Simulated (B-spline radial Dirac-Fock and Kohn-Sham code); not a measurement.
**The Mg-like isoelectronic sequence (12 electrons), Z = 92 to 99**

These are calculated numbers from a radial atomic solver; the model is Dirac-Fock ΔSCF + Breit + QED. Binding energies in eV, tabulated ground configurations ([Ne] 3s2 throughout). Electron correlation is not included.

```
  ion        1s       2s    2p1/2  outermost level  NIST ionisation energy
 U⁸⁰⁺  123730.8  29413.2  28697.2     11985.2 (3s)             11990 ± 150
Np⁸¹⁺  126974.2  30243.7  29513.2     12317.9 (3s)             12320 ± 160
Pu⁸²⁺  130266.9  31090.1  30347.3     12656.5 (3s)             12660 ± 170
Am⁸³⁺         ?        ?        ?                ?                       ?
Cm⁸⁴⁺  137070.3  32843.6  32072.5     13355.4 (3s)             13350 ± 200
Bk⁸⁵⁺  140571.3  33749.6  32964.6     13715.4 (3s)             13720 ± 220
Cf⁸⁶⁺  144140.2  34675.7  33877.2     14082.5 (3s)             14080 ± 240
Es⁸⁷⁺  147782.7  35623.3  34811.1     14457.3 (3s)             14460 ± 250
```

**Question.** Fill in the row of Am⁸³⁺.

**Answer.** 1s 133631.9, 2s 31956.6, 2p1/2 31200.2, outermost 13002.3 (3s), NIST 13000 ± 190 eV.

NIST's values are for the lowest levels; a dash marks a value that is missing or belongs to another shell. Their kind here: theoretical.
